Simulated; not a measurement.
A set of 12 reactions (group exchange), with CCSD(T)/CBS values in kJ/mol:

```
                                                                                 reaction     ΔE
              `[NH2][W](=[O])(=[O])[F]` + `FC1NCO1` → `[O]=[W](=[O])([F])[F]` + `NC1NCO1`  -27.9
                    `C[B](C)[GeH3]` + `[AlH2][GeH3]` → `[CH3][AlH][GeH3]` + `C[BH][GeH3]`    6.3
                                  `[SiH3]CC[AsH2]` + `CNCSS` → `CNC[AsH2]` + `[SiH3]CCSS`   16.9
                    `CC1=C(F)[SiH2]1` + `CCC(C)C(C)C` → `CCC(C)(C)C(C)C` + `FC1=C[SiH2]1`   11.8
           `C[O][Sn]([F])([F])[F]` + `Oc1ccccc1` → `Cc1ccccc1O` + `[OH][Sn]([F])([F])[F]`  -70.5
`[GeH3][GeH2][GeH2][GeH3]` + `[SiH3][GeH3]` → `[GeH3][SiH2][GeH2][GeH3]` + `[GeH3][GeH3]`   14.4
                       `[O]=[Mo]([F])(=[S])[Cl]` + CH₄ → `[CH3][Mo](=[O])([F])=[S]` + HCl  127.5
                          `[OH][GeH2][NH]CF` + `C[SiH2]O` → `C[SiH](O)[GeH2][OH]` + `NCF`   18.4
                                      `BC(=C)C[SiH3]` + `OCO` → `OC(O)[SiH3]` + `BC(=C)C`   26.9
                      `CN([SiH2]O)[SiH2]O` + `C/N=C\F` → `CN([SiH3])[SiH2]O` + `OC/N=C\F`  178.3
                                    `CC(C)C(C)O` + `C=C(C)CC` → `C=C(C)C(C)C` + `CCC(C)O`   -0.3
           `N[SiH2]N[SiH](N)F` + `F[SiH2][SiH3]` → `N[SiH2][SiH](F)[SiH3]` + `N[SiH](N)F`   82.9
```

Computed with an electronic-structure code on PBE0-D4/def2-TZVP structures; ΔE is electronic, products minus reactants. CCSD(T)/CBS is the MP2 limit (def2-TZVPP, def2-QZVPP) plus CCSD(T) − MP2 in def2-TZVPP, frozen cores. This one scheme is used for every species. Double bonds are as drawn, so ΔE can hold a change between cis and trans. Functionals use def2-TZVPP. B3LYP here is the variant with VWN-RPA as its local correlation; programs differ in this. def2 core potentials past Kr. For As, Ge, Mo, Sn, W outer-core shells are correlated without core-valence functions, which leaves a few kJ/mol of doubt a bond. Scalar relativity is left out up to krypton. Each species was taken in one conformer, which may not be the lowest.

(1) Give the mean, mean absolute and largest difference (level minus CCSD(T)/CBS, kJ/mol) for: PBE-D4, B3LYP-D4, ωB97M-V, B2PLYP, PBE, r2SCAN, B3LYP, SCS-MP2/def2-TZVPP, CCSD/def2-TZVPP, HF/def2-QZVPP, MP2/def2-QZVPP, SCS-MP2/def2-QZVPP, HF/CBS(def2), MP2/CBS(def2). (Estimate.)

The largest T1 diagnostic in the set is 0.025, for `[CH3][Mo](=[O])([F])=[S]` (customary mark 0.02).

CCSD(T)/CBS is a level of theory with its own doubt, and the functionals carry their triple-zeta basis error, so these figures describe this set and don't rank the functionals.

Results:

(1) The program gave:
| level | mean | mean absolute | largest |
| --- | --- | --- | --- |
| PBE-D4 | -3.0 | 7.8 | -21.6 |
| B3LYP-D4 | 1.1 | 4.0 | 10.5 |
| ωB97M-V | -0.3 | 1.5 | 3.6 |
| B2PLYP | 2.2 | 4.0 | 15.2 |
| PBE | -2.8 | 9.2 | -25.0 |
| r2SCAN | 0.3 | 4.6 | 13.2 |
| B3LYP | 1.3 | 6.7 | 22.0 |
| SCS-MP2/def2-TZVPP | 3.0 | 4.2 | 16.3 |
| CCSD/def2-TZVPP | 0.3 | 2.5 | -8.9 |
| HF/def2-QZVPP | 5.0 | 6.5 | 22.6 |
| MP2/def2-QZVPP | 2.9 | 5.9 | 24.5 |
| SCS-MP2/def2-QZVPP | 2.9 | 4.3 | 18.1 |
| HF/CBS(def2) | 5.0 | 6.4 | 22.6 |
| MP2/CBS(def2) | 2.7 | 5.8 | 24.9 |

Wall times of runs on species here (2 to 26 atoms): PBE-D4/def2-TZVPP single point (48 runs), 0.25 to 24 s each on 2 to 6 threads, plus one NVIDIA H100 GPU for 12 of the runs; B3LYP-D4/def2-TZVPP single point (48 runs), 0.25 to 19 s each on 2 to 6 threads, plus one NVIDIA H100 GPU for 12 of the runs; B97M-V/def2-TZVPP single point (36 runs), 0.7 to 21 s each on 2 to 6 threads, plus one NVIDIA H100 GPU for 8 of the runs; wB97M-V/def2-TZVPP single point (48 runs), 0.8 to 20 s each on 2 to 6 threads, plus one NVIDIA H100 GPU for 12 of the runs; PBE0-D4/def2-TZVP relaxation (48 runs), 0.65 s to 1.9 min each on 2 to 6 threads, plus one NVIDIA H100 GPU for 12 of the runs; PBE0-D4/def2-TZVP vibrational analysis (32 runs), 1.5 s to 5.2 min each on 2 to 4 threads, plus one NVIDIA H100 GPU for 4 of the runs. They ran on various AMD EPYC, Arm Neoverse and Intel Xeon processors (where recorded). Some hosts and some GPUs were shared, so the times are rough. The program was a development build.
